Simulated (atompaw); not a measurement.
**actinium: PAW (atompaw) pseudisation with PBEsol, scalar-relativistic reference atom.**

actinium, PAW, made with atompaw 4.2.0.5 (PBEsol, scalar-relativistic). Core [Xe] 4f14 5d10, reference 6s2 6p6 6d1 7s2 7p0. Waves: 6s (bound): rc 2.40 bohr; 7s (bound): rc 2.50 bohr; 6p (bound): rc 2.90 bohr; 7p (bound, empty): rc 3.00 bohr; 6d (bound): rc 3.00 bohr; 6d channel at 2.8 Ry: rc 3.00 bohr; 5f channel at -0.15 Ry: rc 3.00 bohr; 5f channel at 0.2 Ry: rc 3.00 bohr. Local part: ultrasoft scheme with l = 4 at -0.5 Ry, radius 2.25 bohr. Core correction: smooth core density matched at 2.35 bohr. Augmentation charge: sinc compensation charge, radius 2.45 bohr; PAW radius 3.00 bohr; waves and projectors: custom rrkj vanderbiltortho.

Poles of the logarithmic derivatives, all-electron (AE) and pseudo (PS). s: poles at -2.9, 3.0 (AE) and -2.9, 2.3, 3.9 (PS) Ry. p: poles at -1.1, 4.8 (AE) and -1.1, 4.8 (PS) Ry. d: poles at 1.1 (AE) and 1.1 (PS) Ry. f: poles at 0.3, 4.3 (AE) and 0.3 (PS) Ry. Test radius 3.01 bohr.

- Cutoffs needed: 10 Ry and 18 Ry (the cutoffs (Ry, on a coarse ladder) from which the occupation-weighted sum of valence levels, in a spherical-Bessel basis at the reference potential, stays within 10 and 1 mRy of its value at 400 Ry)
- Ghost test: no extra level below or beside the all-electron valence levels (s, p, d, f tested) (spherical-Bessel basis up to 400 Ry, 20 bohr box)
- Lowest eigenvalue of the overlap operator: 0.02 (p channel)
- Overlap eigenvalues printed by atompaw (projector basis): 0.0256, 0.0373, 0.0588, 0.0914, 13.3, 30.6, 58.8, 178
- Share of each valence orbital outside the PAW sphere: 6s 1 %, 7s 84 %, 6p 7 %, 7p 96 %, 6d 58 %

The atompaw run behind this took 33 s of wall time on one thread (processor not recorded).
